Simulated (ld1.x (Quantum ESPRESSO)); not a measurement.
einsteinium: PAW pseudisation with LDA (PZ), fully relativistic reference atom.

- Element: einsteinium
- Generator: ld1.x (Quantum ESPRESSO) 7.5
- Type: PAW
- Functional: LDA (PZ)
- Relativity: fully relativistic
- Frozen core: [Xe] 4f14 5d10
- Valence charge: 21
- Reference configuration: 5f11 6s2 6p6 6d0 7s2 7p0
- Partial waves: 6s (bound): rcut 1.65, rcutus 2.05 bohr; 7s (bound): rcut 1.65, rcutus 2.05 bohr; 6p (bound): rcut 2.90, rcutus 3.45 bohr; 7p (bound, empty): rcut 2.90, rcutus 3.45 bohr; 6d (bound, empty): rcut 3.20, rcutus 3.40 bohr; 6d channel at 0.35 Ry: rcut 3.20, rcutus 3.40 bohr; 5f (bound): rcut 1.45, rcutus 1.55 bohr; 5f channel at 0.25 Ry: rcut 1.45, rcutus 1.55 bohr
- Local potential: all-electron potential smoothed inside 2.35 bohr (lloc = -2)
- Core correction: Bessel-smoothed model core inside 0.95 bohr
- Augmentation charge: PSQ, inside the norm-conserving radii

Open shells are filled in proportion to 2j + 1 (rel_dist='average').

All-electron outer shells of the reference configuration (LDA (PZ), scalar-relativistic, ld1.x):

```tsv
shell	level (eV)	outermost node (bohr)	outermost maximum (bohr)
5p	-272.09	0.36	0.62
5d	-131.49	0.38	0.69
6s	-58.44	0.67	1.15
6p	-24.74	0.77	1.43
5f	-4.69	0.38	0.84
7s	-4.22	1.53	3.21
7p	-0.91	2.02	4.98
6d	-0.81	0.93	2.41
```

Calculated quality:

* Configuration tests: test run stopped at test 4 of 7 (negative rho), 1 before it not solved; not counted: 5f10 6s2 6p6 6d0 7s0 7p0 (solver errors, printed error -3342 eV)
* Density cutoff estimated by the generator: 287 Ry

The ghost test of this file was not conclusive.

Generation and tests took about 4.5 s on one core of a shared server CPU.
